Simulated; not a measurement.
Ga2+, configuration [Ar] 3d9.5 4s1 4d0.5 (fractional occupations, a model configuration).

Calculated with a radial shooting solver on a logarithmic mesh with Libxc functionals: Dirac Kohn-Sham, BLYP, spin-unpolarised, spherical densities, point nucleus; open shells are shared between the two j in proportion to 2j + 1.

Energy parts (hartree):
total: -1942.80535
kinetic: 1981.56310
electron-nucleus: -4659.08985
Hartree: 809.86766
exchange-correlation: -75.14626

Orbitals (lengths in bohr, moments of r in powers of bohr):
orbital  occ.  eigenvalue (hartree)     <r^2>  small-component weight
1s1/2       2             -376.9702  0.003178                1.26e-02
2s1/2       2             -47.40993   0.05592                2.41e-03
2p1/2       2             -42.09642   0.04355                2.40e-03
2p3/2       4             -41.07922   0.04506                2.36e-03
3s1/2       2              -6.43858    0.4875                5.48e-04
3p1/2       2              -4.71916    0.5265                5.00e-04
3p3/2       4              -4.58432    0.5431                4.87e-04
3d3/2     3.8              -1.69530    0.7653                3.61e-04
3d5/2     5.7              -1.67750    0.7757                3.57e-04
4s1/2       1              -1.07056     4.561                7.49e-05
4d3/2     0.2              -0.35983     16.49                2.54e-05
4d5/2     0.3              -0.35905     16.58                2.53e-05

The highest occupied level is 4d5/2 at -9.770 eV. Summed over all electrons, <r^2> = 24.75 bohr^2, which gives a Langevin (diamagnetic) susceptibility term of -19.6 x 10^-6 cm^3/mol.

The run behind this took 0.16 s of wall time on one thread (processor not recorded).
